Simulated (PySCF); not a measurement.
## Electron correlation in Rh(2+) (rhodium, charge +2)

[Kr] 4d7, high-spin 4F determinant. Computed with PySCF 2.14 in x2c-TZVPPall (8s6p6d2f1g, 79 functions), with the spin-free X2C one-electron Hamiltonian (Gaussian nucleus). Frozen: [Kr]; 7 electrons correlated.

```csv
level,correlation energy (mhartree)
CCSD,-156.87
(T),-3.36
CCSD(T),-160.23
```

Diagnostics: T1 = 0.0014, D1 = 0.0021, largest double amplitude 0.026.

Cost of the coupled-cluster step: roughly 4 core-seconds, for 7 correlated electrons.
